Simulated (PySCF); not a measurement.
**PySCF run on KCd**

File input.py (PySCF 2.14):

```python
from pyscf import gto, dft

mol = gto.M(
    atom='K 0 0 0; Cd 0 0 3.345',
    basis='def2-tzvp',
    ecp={'Cd': 'def2-tzvp'},
    charge=0,
    spin=1,
    verbose=4,
)
mf = dft.UKS(mol, xc='m11')
mf.kernel()
mf.mulliken_pop()
mf.dip_moment()
print('orbital energies (hartree):', [e[max(0, n-3):n+3].round(4) for e, n in zip(mf.mo_energy, mol.nelec)])
```

```bash
$ OMP_NUM_THREADS=1 python input.py
```

It prints:

```
PySCF version 2.14.0

[INPUT] verbose = 4
[INPUT] num. atoms = 2
[INPUT] num. electrons = 39
[INPUT] charge = 0
[INPUT] spin (= nelec alpha-beta = 2S) = 1
[INPUT] symmetry False subgroup None
[INPUT] Mole.unit = angstrom
[INPUT] Symbol           X                Y                Z      unit          X                Y                Z       unit  Magmom
[INPUT]  1 K      0.000000000000   0.000000000000   0.000000000000 AA    0.000000000000   0.000000000000   0.000000000000 Bohr   0.0
[INPUT]  2 Cd     0.000000000000   0.000000000000   3.345000000000 AA    0.000000000000   0.000000000000   6.321133886670 Bohr   0.0

nuclear repulsion = 60.1157967562332
number of shells = 27
number of NR pGTOs = 130
number of NR cGTOs = 73
basis = def2-tzvp
ecp = {'Cd': 'def2-tzvp'}

******** <class 'pyscf.dft.uks.UKS'> ********
method = UKS
initial guess = minao
damping factor = 0
level_shift factor = 0
DIIS = <class 'pyscf.scf.diis.CDIIS'>
diis_start_cycle = 1
diis_space = 8
diis_damp = 0
SCF conv_tol = 1e-09
SCF conv_tol_grad = None
SCF max_cycles = 50
direct_scf = True
direct_scf_tol = 1e-13
number electrons alpha = 20  beta = 19
XC library pyscf.dft.libxc version 7.0.0
    S. Lehtola, C. Steigemann, M. J.T. Oliveira, and M. A.L. Marques.,  SoftwareX 7, 1–5 (2018)
XC functionals = m11
Traceback (most recent call last):
  File "input.py", line 12, in <module>
    mf.kernel()
  File "<string>", line 2, in kernel
  File "pyscf/scf/hf.py", line 2089, in scf
    self.dump_flags()
  File "pyscf/dft/uks.py", line 184, in dump_flags
    rks.KohnShamDFT.dump_flags(self, verbose)
  File "pyscf/dft/rks.py", line 367, in dump_flags
    log.info(textwrap.indent('\n'.join(self._numint.libxc.xc_reference(self.xc)), '    '))
                                       ^^^^^^^^^^^^^^^^^^^^^^^^^^^^^^^^^^^^^^^^
  File "pyscf/dft/libxc.py", line 301, in xc_reference
    xc = _get_xc(xc_code)
         ^^^^^^^^^^^^^^^^
  File "pyscf/dft/libxc.py", line 1435, in _get_xc
    return _get_system_xc(xc_code, spin, omega)
           ^^^^^^^^^^^^^^^^^^^^^^^^^^^^^^^^^^^^
  File "pyscf/dft/libxc.py", line 1426, in _get_system_xc
    return XCFunctionalCache(xc_code, spin, omega)
           ^^^^^^^^^^^^^^^^^^^^^^^^^^^^^^^^^^^^^^^
  File "pyscf/dft/libxc.py", line 1279, in __init__
    self.hyb, fn_facs = parse_xc(xc_code)
                        ^^^^^^^^^^^^^^^^^
  File "pyscf/dft/libxc.py", line 686, in parse_xc
    parse_token(token, 'compound XC', search_xc_alias=True)
  File "pyscf/dft/libxc.py", line 637, in parse_token
    raise KeyError(f"LibXCFunctional: name '{key}' not found.")
KeyError: "LibXCFunctional: name 'M11' not found."
```

In short: stops with KeyError ("LibXCFunctional: name 'M11' not found.").

Run time: 0.51 s on 1 thread of Arm Neoverse V2 (shared host), peak memory 0.11 GiB.
